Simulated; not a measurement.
Values are calculated unless marked as measured or tabulated.
All-electron atom: Md4+ in [Rn] 5f11. Code: a radial shooting solver on a logarithmic mesh with Libxc functionals. Model: scalar-relativistic Kohn-Sham, r2SCAN, spin-polarised, spherical densities, finite nucleus; open shells are filled with parallel spins first (spin-orbit coupling, left out, can overturn this in heavy ions); meta-GGA in the generalised Kohn-Sham scheme; Fermi nuclear charge, rms radius 5.89 fm (estimated from 0.836 A^(1/3) + 0.57 fm).

Normalised radial functions P(r) = r R(r), r in bohr:

```
   r/bohr * 6s up, o 6p up, + 5f down (the largest magnitude, 1.11, reaches the edge; | marks zero, & curves that meet)
0.0005753                             & *
0.0006644                             & *
0.0007673                             & *
0.0008933                             & *
 0.001032                             & *
 0.001191                             &  *
 0.001376                             &  *
 0.001589                             &  *
 0.001835                             &  *
 0.002136                             &  *
 0.002467                             &  *
 0.002849                             &   *
 0.003291                             +o  *
   0.0038                             +o  *
 0.004389                             +o  *
  0.00511                             +o  *
 0.005901                             +o *
 0.006815                             +o *
 0.007871                             + o*
  0.00909                             + &
   0.0105                             +* o
  0.01212                             &  o
  0.01411                            *+  o
   0.0163                           * +   o
  0.01882                          *  +   o
  0.02174                         *   +    o
  0.02511                        *    +    o
    0.029                        *    +    o
  0.03376                        *    +   o
  0.03898                        *    |+ o
  0.04502                          *  |+o
  0.05199                            *o+
  0.06005                           o | &
  0.06935                         o   |  + *
  0.08073                       o     |   +  *
  0.09324                       o     |     + *
   0.1077                       o     |      *+
   0.1244                         o   |   *     +
   0.1436                            &|           +
   0.1659                       *     |  o         +
   0.1931                   *         |      o      +
    0.223                  *          |        o    +
   0.2575                     *       |       o   +
   0.2974                            *|    o  +
   0.3435                            o| +   *
   0.3967                      o  +   |            *
   0.4581                 o+          |              *
   0.5333           +    o            |           *
   0.6159      +            o         |   *
   0.7113   +                  *   o  |
   0.8215   +        *                |     o
   0.9487    +*                       |              o
    1.096  *    +                     |                    o
    1.276    *      +                 |                       o
    1.473         *     +             |                      o
    1.701              *   +          |                   o
    1.965                    * +      |              o
    2.269                        &    |         o
    2.621                          +* |     o
    3.051                           +*|  o
    3.523                            +*o
    4.069                             &o
    4.699                             &
```

6s up: eigenvalue -110.13 eV, 5 radial nodes at r = 0.0128, 0.0542, 0.140, 0.305, 0.650 bohr, <r> = 1.20 bohr, 90 % of the charge inside 1.70 bohr. 6p up: eigenvalue -70.014 eV, 4 radial nodes at r = 0.0524, 0.148, 0.337, 0.745 bohr, <r> = 1.47 bohr, 90 % of the charge inside 2.10 bohr. 5f down: eigenvalue -51.483 eV, 1 radial node at r = 0.363 bohr, <r> = 1.00 bohr, 90 % of the charge inside 1.57 bohr.

Run time: the run behind this took 0.34 s on one thread (processor not recorded).
